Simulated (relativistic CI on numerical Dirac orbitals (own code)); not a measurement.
# The 5f ions of charge 1+

Calculated at this level of theory: Dirac-Coulomb-Breit CI, separate exchange-only KLI orbitals for each configuration, model QED (radiative potential, 1s self-energy scaled to tabulated hydrogen-like ionisation energies), valence Slater integrals scaled by 0.85 (own radial code, finite nucleus).

Each species is treated in one configuration, given outside its closed core, with all valence electrons in the open shell. Radial values are for the open shell of highest l, unscaled and averaged over j; ζ includes the Breit term. Labels give the leading LS character, summed over repeated terms.

```tsv
Ion	Configuration	Its lowest level	LS weight (%)	⟨r⟩ (bohr)	⟨r²⟩ (bohr²)	g_J	g√(J(J+1))	ζ (cm⁻¹)
Ac⁺	5f2	3H_4	97	3.382	17.03	0.806	3.61	266.9
Th⁺	5f3	?	?	?	?	?	?	?
Pa⁺	5f4	5I_4	92	2.032	5.804	0.616	2.75	940.6
U⁺	5f5	6H°_5/2	85	1.811	4.494	0.335	0.99	1241
Np⁺	5f6	7F_0	67	1.66	3.711		0.00	1541
Pu⁺	5f7	8S°_7/2	87	1.547	3.183	1.961	7.78	1849
Am⁺	5f8	7F_6	81	1.458	2.798	1.463	9.48	2167
Cm⁺	5f9	6H°_15/2	76	1.384	2.503	1.295	10.34	2497
Bk⁺	5f10	5I_8	79	1.322	2.269	1.221	10.36	2842
Cf⁺	5f11	4I°_15/2	91	1.268	2.076	1.188	9.48	3202
Es⁺	5f12	3H_6	97	1.22	1.915	1.162	7.53	3580
Fm⁺	5f13	2F°_7/2	100	1.177	1.778	1.142	4.53	3975
```

(1) Fill in the row of Th⁺.

NIST ASD lists another ground level for Ac⁺ (1S0), Pa⁺ (3H4), U⁺ (4I°9/2), Np⁺ (7L5), Pu⁺ (8F1/2), Am⁺ (9S°4), Cm⁺ (8S°7/2), Bk⁺ (7H°8), Cf⁺ (6I17/2), Es⁺ (5I°8), Fm⁺ (4H13/2).

At low charge ζ of a weakly bound d or f electron comes out too small.

## Answers

(1) Its lowest level 4I°_9/2; LS weight (%) 93; ⟨r⟩ (bohr) 2.418; ⟨r²⟩ (bohr²) 8.502; g_J 0.739; g√(J(J+1)) 3.68; ζ (cm⁻¹) 628.6.

Time and hardware: 12 timed runs behind this needed 0.24 to 0.39 s of wall time each (median 0.31 s), on one thread (processor not recorded).
